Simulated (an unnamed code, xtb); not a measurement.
Relative energy of two structures of CH4AlClGa+

Structure X is a singlet given by its coordinates and structure Y is a singlet given by its coordinates. Both are isolated ions in the gas phase, relaxed with B3LYP-D3(BJ)/def2-SVP.

X (Å):

```xyz
8

C    -0.6285    1.1695    0.3958
Al    1.1055    2.0520    0.6119
Cl    1.8905    1.4877   -1.4090
Ga   -0.3886    0.4586   -1.4038
H    -1.5055    1.8415    0.4326
H    -0.8318    0.3515    1.1111
H    -0.5906   -0.2481   -2.7554
H     1.9922    2.8915    1.5752
```

Close contacts (Å): C1–Al2 1.96, C1–Ga4 1.95, Al2–Cl3 2.24, Cl3–Ga4 2.50, C1–H5 1.11, C1–H6 1.11, Al2–H8 1.56, Ga4–H7 1.54.

Y (Å):

```xyz
8

C    -1.2048   -0.0909   -0.7778
Al    1.9480    2.8286    0.6776
Cl    1.4023    4.5867   -0.2854
Ga    0.1847    1.0897   -0.1031
H    -0.7449   -0.9784   -1.2441
H    -1.8547   -0.4129    0.0531
H    -1.8107    0.4433   -1.5287
H     3.1071    2.4795    1.6601
```

Close contacts (Å): C1–Ga4 1.94, Al2–Cl3 2.08, Al2–Ga4 2.60, C1–H5 1.10, C1–H6 1.10, C1–H7 1.10, Al2–H8 1.56.

Task: Estimate E(Y) − E(X) at the level CCSD(T)/def2-SVP + ΔMP2/def2-TZVPP.

Result: Too close to call at this level: CCSD(T)/def2-SVP + ΔMP2/def2-TZVPP gives E(Y) − E(X) = −0.14 kcal/mol.

The same difference at several levels:

| level | geometry | E(Y) − E(X) (kcal/mol) | departure from the last row (kcal/mol) | job, with rough time for the two |
| --- | --- | --- | --- | --- |
| GFN2-xTB | GFN2-xTB | −20.61 | −20.46 | optimisation |
| HF/STO-3G | GFN2-xTB | +18.01 | +18.15 | single point, 1 s |
| r2SCAN-D4/def2-SVP | GFN2-xTB | +0.90 | +1.04 | single point, 3.8 s |
| B3LYP-D3(BJ)/def2-SVP | B3LYP-D3(BJ)/def2-SVP | −1.98 | −1.84 | optimisation, 43 s |
| HF/def2-SVP | B3LYP-D3(BJ)/def2-SVP | −3.38 | −3.24 | part of the CCSD(T) run |
| MP2/def2-SVP | B3LYP-D3(BJ)/def2-SVP | +2.00 | +2.14 | part of the CCSD(T) run |
| CCSD(T)/def2-SVP | B3LYP-D3(BJ)/def2-SVP | −0.11 | +0.03 | single point |
| CCSD(T)/def2-SVP + ΔMP2/def2-TZVPP | B3LYP-D3(BJ)/def2-SVP | −0.14 |  | single point, 22 s |

The largest departure from CCSD(T)/def2-SVP + ΔMP2/def2-TZVPP is that of GFN2-xTB, 20.46 kcal/mol. A small imaginary or near-zero mode remains, so no thermal terms are given. The last row adds to CCSD(T) the change of the MP2 difference between the two basis sets, here −0.03 kcal/mol.

The correlated steps freeze 20 core orbitals; the filled d shell of Ga is correlated, in a basis made for valence electrons. Run with the unnamed code, xtb 6.7.1; the last row on 2 threads of Arm Neoverse V2 on a shared host.
